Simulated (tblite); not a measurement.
Calculated harmonic vibrations of the isolated species, GFN2-xTB (tblite), most abundant isotopes, no scaling. Errors from tens to a few hundred cm⁻¹ against measured bands are possible. Modes of hydrogen on silicon can be 10 to 20 % off. One conformer each. Open shells enter through the occupations alone, without spin polarisation, and single modes of such species can be off by tens of per cent. Thermal functions are those of the rigid rotor and harmonic oscillator, without mixing of conformers.

**Question.** Order these by their ideal-gas entropy at 500 K and 1 bar, highest first (cal/(mol K)).
A. `[H]/[C]=C\[C@@H](C)/C=C\C=O` [radical]
B. `FCO[C@@H]1CC[SiH2]1`
C. `[C@H]1(C(=C)/C(=[C]/[H])C1)CO` [radical]
D. `C=C[C](C)/C=C\C=O` [radical]
E. `CC[SiH2]C1=C[C@@H](C#N)C1`
F. `C=C([C@@H](F)C)O[SiH3]`
G. `[O][C@@H]1[C@@H]2C=C[C@H]1CC2` [radical]

**Answer.** E (133.1), A (120.5), F (118.1), D (116.2), C (114.1), B (111.2), G (99.9).

```csv
SMILES,atoms,mass (u),symmetry number,modes under 300 cm⁻¹,ZPE (kcal/mol),S translation (cal/(mol K)),S rotation,S vibration,S spin,S,Cp
CC[SiH2]C1=C[C@@H](C#N)C1,20,137.07,1,9,97.6,43.3,31.6,58.3,0.0,133.1,61.1
[H]/[C]=C\[C@@H](C)/C=C\C=O,17,109.07,1,8,83.8,42.6,30.4,46.2,1.4,120.5,51.3
C=C(O[SiH3])[C@H](C)F,16,120.04,1,7,73.5,42.9,30.0,45.2,0.0,118.1,50.8
C=C[C](C)/C=C\C=O,17,109.07,1,6,84.7,42.6,30.3,42.0,1.4,116.2,50.6
[H]/[C]=C1\C[C@H](CO)C1=C,17,109.07,1,5,84.9,42.6,29.9,40.3,1.4,114.1,51.2
FCO[C@@H]1CC[SiH2]1,16,120.04,1,5,76.0,42.9,29.7,38.6,0.0,111.2,48.8
[O][C@@H]1[C@@H]2C=C[C@H]1CC2,17,109.07,1,2,87.3,42.6,28.9,27.0,1.4,99.9,48.3
```

Entropies and Cp are for 500 K and 1 bar.

Run times: 7 timed runs behind this (GFN2-xTB harmonic vibrations; inputs of 16 to 20 atoms) took 0.4 to 1.5 s of wall time each (median 0.49 s), on one thread of various Arm Neoverse processors. The hosts were shared, so the times are rough.
